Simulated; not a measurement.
Species: Eu27+. Configuration: [Kr]. Method: scalar-relativistic Kohn-Sham, BP86, spin-unpolarised, spherical densities, finite nucleus; Fermi nuclear charge, rms radius 5.1115 fm; computed with a radial shooting solver on a logarithmic mesh with Libxc functionals.

Radial electron density D(r) = 4 pi r^2 rho(r):

r (bohr)  D(r) (e/bohr)
0.001151          4.875
0.001298          5.922
0.001463          7.177
0.00165           8.675
0.00186           10.45
0.002097          12.55
0.002384          15.20
0.002688          18.10
0.00303           21.44
0.003417          25.27
0.003852          29.59
0.004343          34.41
0.004936          40.07
0.005566          45.80
0.006275          51.83
0.007075          58.01
0.007978          64.12
0.008995          69.91
0.01022           75.38
0.01153           79.54
0.013             82.45
0.01465           83.90
0.01652           83.84
0.01878           82.28
0.02117           79.82
0.02387           77.10
0.02691           75.00
0.03035           74.47
0.03421           76.30
0.03889           81.27
0.04384           88.42
0.04943           96.81
0.05574           104.6
0.06284           109.7
0.07085           110.3
0.08053           105.4
0.0908            96.89
0.1024            87.39
0.1154            80.47
0.1301            78.84
0.1479            83.29
0.1668            90.36
0.188             95.25
0.212             93.32
0.239             82.84
0.2695            66.12
0.3063            47.35
0.3454            34.31
0.3894            27.76
0.4391            25.83
0.495             24.72
0.5582            21.52
0.6344            15.55
0.7153            9.404
0.8064            4.602
0.9093            1.790
1.025            0.5425
1.156            0.1251
1.314           0.01875
1.481          0.002228
1.67          0.0001811

D(r) has 3 maxima, at r = 0.0155, 0.0675, 0.194 bohr, and minima at 0.0294, 0.127 bohr, inside which lie 1.93, 11.04 electrons.

Timing: the calculation behind this took 0.11 s of wall time on one thread (processor not recorded).
